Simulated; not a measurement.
Values are calculated unless marked as measured or tabulated.
Polarisability of neutral nobelium, [Rn] 5f14 7s2, at imaginary frequency. Code: a radial shooting solver on a logarithmic mesh with Libxc functionals. Model: scalar-relativistic Kohn-Sham, LDA (Slater exchange, Perdew-Wang correlation), spin-polarised, spherical densities, finite nucleus; Fermi nuclear charge, rms radius 5.9 fm (estimated from 0.836 A^(1/3) + 0.57 fm). Response by self-consistent Sternheimer equations with the Hartree and adiabatic LDA kernel, the relativistic mass of each level held fixed and spin-orbit coupling left out.

| w (hartree) | alpha1(iw) (bohr^3) | alpha2(iw) (bohr^5) |
|---|---|---|
| 0.00266 | 101.3 | 1919 |
| 0.0143 | 100.5 | 1905 |
| 0.0360 | 96.04 | 1828 |
| 0.0697 | 84.31 | 1618 |
| 0.118 | 65.20 | 1260 |
| 0.186 | 44.72 | 855.0 |
| 0.280 | 28.62 | 523.1 |
| 0.413 | 18.05 | 300.3 |
| 0.605 | 11.58 | 165.6 |
| 0.892 | 7.556 | 88.21 |
| 1.35 | 4.839 | 44.98 |
| 2.12 | 2.875 | 21.27 |
| 3.59 | 1.472 | 8.717 |
| 6.94 | 0.5691 | 2.728 |
| 17.5 | 0.1265 | 0.4904 |

Static values: alpha1 = 101.3 bohr^3 (15.02 angstrom^3; uncoupled 175.0), alpha2 = 1920 bohr^5, alpha3 = 39820 bohr^7. C6 = 1337, C8 = 124000, triple-dipole C9 = 94900 atomic units. One-pole (London) frequency 4 C6 / (3 alpha1^2) = 0.174 hartree, against 0.159 for minus the highest occupied eigenvalue. Recommended static value: 110 bohr^3 (Schwerdtfeger and Nagle, 2023 table).

The calculation behind this needed 2.1 s of wall time on one thread (processor not recorded).
